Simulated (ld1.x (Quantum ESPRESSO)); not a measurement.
osmium (Os): TM pseudisation with LDA (PZ), scalar-relativistic reference atom.

Os, norm-conserving Troullier–Martins (Kleinman–Bylander form), made with ld1.x (Quantum ESPRESSO) 7.5 (LDA (PZ), scalar-relativistic). Core [Kr] 4d10, reference 4f14 5s2 5p6 5d6 6s1.5 6p0 (charge +0.5). Waves: 5s (bound): rc 1.80 bohr; 5p (bound): rc 1.20 bohr; 5d (bound): rc 1.50 bohr; 4f (bound): rc 0.75 bohr. Local part: all-electron potential smoothed inside 1.60 bohr (lloc = -2). Core correction: Bessel-smoothed model core, default radius (core density twice the valence density).

Occupied shells without a wave of their own: 6s. They enter only through the test configuration that unscreens the potential, and ld1.x also counts them in the model core charge.

All-electron outer shells of the reference configuration (LDA (PZ), scalar-relativistic, ld1.x):

| shell | level (eV) | outermost node (bohr) | outermost maximum (bohr) |
| --- | --- | --- | --- |
| 4p | -474.88 | 0.23 | 0.42 |
| 4d | -276.64 | 0.21 | 0.44 |
| 5s | -95.75 | 0.51 | 0.91 |
| 4f | -56.21 | – | 0.40 |
| 5p | -54.98 | 0.55 | 1.03 |
| 5d | -10.30 | 0.60 | 1.36 |
| 6s | -9.84 | 1.20 | 2.42 |
| 6p | -4.23 | 1.43 | 3.26 |

Question: Does the generator finish with these settings?

Answer: No. ld1.x (Quantum ESPRESSO) 7.5 stopped with "run_pseudo: Errors in PS-KS equation": the pseudo-atom solver did not find the valence states with the expected number of nodes, which is the usual sign of a ghost state. Before that it printed "Warning: n=2, l=0 expected 1 nodes, found 2".

Timing: the run behind this lasted 0.69 s of wall time on one thread (processor not recorded).
